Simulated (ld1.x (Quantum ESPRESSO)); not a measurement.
Cutoff test, Ag (Z = 47), TM

Ag (Z = 47), norm-conserving Troullier–Martins (Kleinman–Bylander form), made with ld1.x (Quantum ESPRESSO) 7.5 (PBEsol, fully relativistic). Core [Kr], reference 4d10 5s0.75 5p0.25. Waves: 5p (bound): rc 3.55 bohr; 4d (bound): rc 1.80 bohr; 5s (bound): rc 2.30 bohr. Local part: the s channel. Core correction: Bessel-smoothed model core inside 1.65 bohr.

Open shells are filled in proportion to 2j + 1 (rel_dist='average').

The pseudo-atom Hamiltonian at the reference potential is diagonalised in spherical Bessel functions j_l(qr) that vanish at 20 bohr, with q² up to the cutoff. All-electron valence levels (Ry): 5p1/2 -0.0778, 5p3/2 -0.0689, 4d3/2 -0.6139, 4d5/2 -0.5728, 5s -0.3538.

Problem. How do the lowest levels (Ry) of each channel move with the cutoff, and are there ghosts?

Solution.

```
cutoff (Ry)  p1/2 #1  p1/2 #2  p3/2 #1  d3/2 #1  d3/2 #2  d5/2 #1  d5/2 #2     s #1     s #2    f #1    f #2  Σ f·Δε (mRy)
          8  -0.0777   0.0324  -0.0687   0.0400   0.1286   0.0400   0.1285  -0.3503  -0.0106  0.0908  0.2205        6295.2
         15  -0.0777   0.0324  -0.0688   0.0392   0.1225   0.0391   0.1220  -0.3518  -0.0107  0.0908  0.2205        6285.2
         21  -0.0777   0.0324  -0.0688  -0.0033   0.0524  -0.0045   0.0522  -0.3536  -0.0109  0.0908  0.2205        5852.6
         35  -0.0777   0.0324  -0.0688  -0.4993   0.0425  -0.4692   0.0426  -0.3538  -0.0109  0.0908  0.2205        1079.9
         45  -0.0777   0.0324  -0.0688  -0.5939   0.0423  -0.5552   0.0424  -0.3538  -0.0109  0.0908  0.2205         185.9
         60  -0.0777   0.0324  -0.0688  -0.6134   0.0423  -0.5724   0.0423  -0.3538  -0.0109  0.0908  0.2205           4.7
         80  -0.0777   0.0324  -0.0688  -0.6138   0.0423  -0.5726   0.0423  -0.3538  -0.0109  0.0908  0.2205           1.5
        110  -0.0777   0.0324  -0.0688  -0.6139   0.0423  -0.5728   0.0423  -0.3538  -0.0109  0.0908  0.2205           0.3
        400  -0.0777   0.0324  -0.0688  -0.6139   0.0423  -0.5728   0.0423  -0.3538  -0.0109  0.0908  0.2205           0.0
```

Result: no extra level below or beside the all-electron valence levels (p1/2, p3/2, d3/2, d5/2, s, f tested); 10 mRy is reached at 60 Ry and 1 mRy at 90 Ry.

Its largest configuration-test error is -1869 meV.

Cost: the calculation behind this needed 3.3 s on one thread (processor not recorded).
